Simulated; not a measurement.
`CB(F)[SiH2]F` + `CF` → `F[SiH2]F` + `CB(C)F`  (formal exchange of groups at the Si–B bond)

Program: an electronic-structure code. Geometries: PBE0-D4/def2-TZVP. ΔE: electronic, gas phase. CCSD(T)/CBS adds triple-zeta CCSD(T) − MP2 to the extrapolated MP2 energy (def2 sets, frozen cores). This one scheme is used for every species. One conformer a species, not always the lowest.

`CB(F)[SiH2]F`:

```xyz
10

C     0.225    1.161   -1.064
B     0.628    0.319    0.179
F     1.768    0.587    0.814
Si   -0.474   -1.223    0.937
F    -1.809   -1.409    0.055
H     0.915    1.978   -1.283
H     0.161    0.504   -1.941
H    -0.788    1.562   -0.941
H     0.270   -2.512    0.902
H    -0.897   -0.967    2.341
```

`CF`:

Z-matrix (Å, degrees):
```
C
F 1 1.376
H 1 1.092 2 109.1
H 1 1.092 2 109.1 3 -120.0
H 1 1.092 2 109.1 3 120.0
```

`F[SiH2]F`:

Cartesian coordinates in Å:
```
F 1.331 0.774 0.209
Si -0.040 0.016 -0.033
F -0.035 -1.300 0.851
H -1.141 0.883 0.425
H -0.115 -0.373 -1.453
```

`CB(C)F`:

Cartesian coordinates in Å:
```
C -0.498 -0.731 -1.081
B 0.069 0.480 -0.272
C 0.457 0.443 1.242
F 0.235 1.636 -0.923
H -1.089 -1.412 -0.465
H 0.354 -1.317 -1.451
H -1.080 -0.427 -1.954
H -0.439 0.697 1.824
H 1.222 1.177 1.502
H 0.769 -0.548 1.577
```

| level | ΔE (kcal/mol) |
| --- | --- |
| CCSD(T)/def2-TZVPP | -69.3 |
| SCS-MP2/def2-QZVPP | -71.6 |

Question: What does CCSD(T)/CBS give? (Estimate.)

Answer: The calculation gave: -69.9 kcal/mol. The listed levels differ from it by 0.6, -1.7 kcal/mol.

Largest T1 diagnostic among the species: 0.013.

From PBE to PBE0 (25 % exact exchange), in def2-TZVPP and without D4, ΔE moves by −2.4 kcal/mol.

CCSD(T)/CBS has its own doubt, a few kJ/mol and more with outer-core shells, so smaller differences from it don't rank the levels.

Wall-clock times of runs on species here (5 to 10 atoms): PBE0-D4/def2-TZVPP single point (4 runs), 0.55 to 1.8 s each on 2 to 4 threads; MP2/def2-QZVPP single point (2 runs), 10 to 14 s each on 4 threads; CCSD(T)/def2-QZVPP single point (2 runs), 11 to 16 s each on 2 to 4 threads; CCSD(T)/def2-TZVPP single point (4 runs), 1.5 to 70 s each on 2 to 4 threads. They ran on Arm Neoverse V2 or Intel Xeon Platinum 8488C (where recorded). Some hosts were shared, so the times are rough. The program was a development build.
